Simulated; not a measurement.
Basis-set extrapolation for `O[SiH](O)C[SiH](O)Cl` (PBE0-D4/def2-TZVP geometry, frozen core, the Gaussian-basis code of the program). Multiplicity 1, RHF reference.

|  | def2-TZVPP | def2-QZVPP |
| --- | --- | --- |
| HF | -1304.305237 | -1304.349366 |
| MP2 correlation | -1.326263 | -1.436291 |
| CCSD(T) correlation | -1.427435 | not run |

Energies in hartree. Use E(X) = E(∞) + A·exp(−7.88·√X) for Hartree–Fock and E(X) = E(∞) + B·X^(−2.97) for correlation, with X = 3 and 4, and add CCSD(T) minus MP2 of the smaller set to the MP2 limit.

Task: What is the CCSD(T) energy at the basis-set limit?

Result: HF limit: -1304.349366 + (-0.044129) × 0.13774 = -1304.35544. MP2 limit: -1.436291 + (-0.110028) × 0.74074 = -1.51779. Higher-order term: -1.427435 − (-1.326263) = -0.10117. Total: -1305.97440 hartree, 151.7 kcal/mol below CCSD(T)/def2-TZVPP.

Wall-clock times of runs on this molecule (14 atoms): PBE0-D4/def2-TZVPP single point, 9.5 s; PBE0-D4/def2-TZVP relaxation, 84 s. They ran on one NVIDIA H100 GPU, with 2 threads of AMD EPYC 7R13. The hosts and some GPUs were shared with other jobs. The program was a development build.
